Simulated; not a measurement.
`Cl[BH][ZnH]` + H₂O → `OBCl` + `[ZnH2]` at 600 K and 1 bar (formal hydrolysis of a B–Zn bond).

Program: an electronic-structure code. Geometries: PBE0-D4/def2-TZVP. ΔE: electronic, gas phase. CCSD(T)/CBS is the MP2 limit (def2-TZVPP, def2-QZVPP) plus CCSD(T) − MP2 in def2-TZVPP, frozen cores. This one scheme is used for every species. Scalar relativity is left out up to krypton. Each species was taken in one conformer, which may not be the lowest.

```tsv
species	CCSD(T)/CBS energy (Eh)	H − E (kJ/mol)	S (J/(mol·K))
`Cl[BH][ZnH]`	-2264.14522	88.3	351.9
H₂O	-76.37941	76.8	212.8
`OBCl`	-561.03999	107.2	308.7
`[ZnH2]`	-1779.54550	52.6	230.0
```

H − E and S are ideal-gas, rigid-rotor, harmonic terms from PBE0-D4/def2-TZVP, for one conformer and one mirror image of each species. 1 Eh = 2625.50 kJ/mol, R = 8.31446 J/(mol·K).

**Question.** By hand: ΔE, ΔH, ΔS and ΔG.

**Answer.** ΔE = (-561.03999) + (-1779.54550) − (-2264.14522) − (-76.37941) = -0.06086 Eh = -159.8 kJ/mol. Δ(H − E) = 107.2 + 52.6 − 88.3 − 76.8 = -5.3, so ΔH = -165.1 kJ/mol. ΔS = 308.7 + 230.0 − 351.9 − 212.8 = -26.0 J/(mol·K). ΔG = -165.1 − 600 × (-26.0)/1000 = -149.5 kJ/mol.

**Question.** By hand: the equilibrium constant, and the temperature at which ΔG would vanish if ΔH and ΔS stayed fixed.

**Answer.** log₁₀ K = −ΔG/(RT ln 10) = 13.0. ΔG = 0 at ΔH/ΔS = 6350 K, far beyond where these terms or the molecules hold.

ΔH outweighs TΔS. A doubt of 5 kJ/mol in ΔE shifts log₁₀ K by 0.4 here. Other conformers and mirror images would add mixing entropy, several J/(mol·K) or more a flexible species. These are equilibria of isolated gas molecules and say nothing of rates. Largest T1 diagnostic: 0.016 (customary marks: 0.02 for closed shells, 0.045 for open ones).

Wall times of runs on species here (3 to 5 atoms): PBE0-D4/def2-TZVPP single point (4 runs), 0.2 to 2.5 s each; CCSD(T)/def2-TZVPP single point (2 runs), 0.3 to 6 s each; PBE0-D4/def2-TZVP relaxation (4 runs), 0.8 to 13 s each; PBE0-D4/def2-TZVP vibrational analysis (4 runs), 0.8 to 56 s each; CCSD(T)/def2-QZVPP single point (2 runs), 1.4 s to 4.8 min each. They ran on 2 threads of Arm Neoverse V1 (where recorded). Some hosts were shared, so the times are rough. The program was a development build.
